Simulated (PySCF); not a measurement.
Spectra and structures to be paired. Level of theory: TDDFT CAM-B3LYP/def2-SVPD, vertical, gas phase, core orbitals frozen in the response, def2 core potentials past Kr (PySCF). Geometries: PBE0-D3(BJ)/def2-SVP; one conformer of each isolated species. Triplets are in the Tamm–Dancoff approximation. Atoms past krypton carry core potentials; spin–orbit coupling is left out. Ions are computed without counter-ions or solvent.

A. `[O+]#[C-]->[Ru+2]12345(<-[C-]#[O+])(<-[CH]#[CH]->1)<-[cH]1[cH]->2[cH]->3[cH-]->4[cH]->51`
B. `B[C@@H]1CCCC(=C)C1`
C. `C=N[SiH2]OC`
D. `C#[N]->[Mo](<-[C-]#[O+])(<-[C-]#[O+])(<-[C-]#[O+])(<-[C-]#[O+])<-[C-]#[O+]`
E. `C/C=N\[SiH2]O`

Lowest singlet levels (six at most, fewer where fewer were computed) with oscillator strengths:

1. 4.06 eV (f 0.000); 6.79 eV (f 0.010); 6.86 eV (f 0.005); 7.22 eV (f 0.010); 7.48 eV (f 0.127); 7.86 eV (f 0.095); T1 3.45 eV
2. 4.03 eV (f 0.001); 4.46 eV (f 0.000); 4.82 eV (f 0.000); 5.15 eV (f 0.020); 5.16 eV (f 0.010); 5.18 eV (f 0.005); T1 3.64 eV
3. 3.47 eV (f 0.026 summed over 2 states); 3.48 eV (f 0.000); 3.64 eV (f 0.000); 3.75 eV (f 0.000); 3.86 eV (f 0.000); 4.04 eV (f 0.020); T1 3.07 eV
4. 5.41 eV (f 0.003); 5.71 eV (f 0.009); 6.07 eV (f 0.018); 6.87 eV (f 0.146); 7.05 eV (f 0.020); 7.10 eV (f 0.272); T1 4.29 eV
5. 4.22 eV (f 0.001); 6.71 eV (f 0.028); 6.88 eV (f 0.039); 7.23 eV (f 0.082); 7.64 eV (f 0.003); 7.74 eV (f 0.031); T1 3.68 eV

**Question.** Which spectrum belongs to which structure?

**Answer.** 1 = C, 2 = A, 3 = D, 4 = B, 5 = E.
- A: S1 at 4.03 eV, HOMO→LUMO (89%); for S1 the Löwdin share of ruthenium is 43% in HOMO and 47% in LUMO; HOMO -13.00 and LUMO -4.47 eV.
- B: S1 at 5.41 eV, HOMO-1→LUMO (60%), HOMO→LUMO (25%); Löwdin shares by element: HOMO carbon 80% or more (atoms not listed hold the other 20%); LUMO boron 51%, hydrogen 21% or more, carbon 10% or more (atoms not listed hold the other 18%); HOMO -8.35 and LUMO -0.27 eV.
- C: S1 at 4.06 eV, HOMO→LUMO (96%); Löwdin shares by element: HOMO nitrogen 55%, carbon 16% or more, silicon 9%, hydrogen 6% or more; LUMO carbon 41% or more, nitrogen 32%, hydrogen 14% or more; HOMO -8.62 and LUMO 0.11 eV.
- D: S1 at 3.47 eV, HOMO-1/HOMO→LUMO (≥83%), HOMO-2→LUMO+1/LUMO+2 (≥10%); for S1 the Löwdin share of molybdenum is 52% in HOMO and at most 12% in LUMO; HOMO -7.47 and LUMO -0.71 eV; point group C4v, 4 of its 7 listed states under f = 0.0005.
- E: S1 at 4.22 eV, HOMO→LUMO (95%); Löwdin shares by element: HOMO nitrogen 56%, carbon 21%, silicon 10%; LUMO carbon 42%, nitrogen 28%, silicon 10% (atoms not listed hold the other 19%); HOMO -8.43 and LUMO 0.37 eV.
A and C have S1 within 0.03 eV of each other; their strongest listed levels stand at 5.15 eV (f 0.020) and 7.48 eV (f 0.127).

A slash joins orbitals within 0.01 eV of each other, whose weights are summed (≥ marks a lower bound).

Time and hardware: 5 timed runs behind this (TDDFT CAM-B3LYP/def2-SVPD; inputs of 12 to 21 atoms) took 36 s to 18 min of wall time each (median 4.5 min), on one thread of various AMD EPYC, Arm Neoverse and Intel Xeon processors (where recorded). Some hosts were shared with other jobs, which can slow a run.
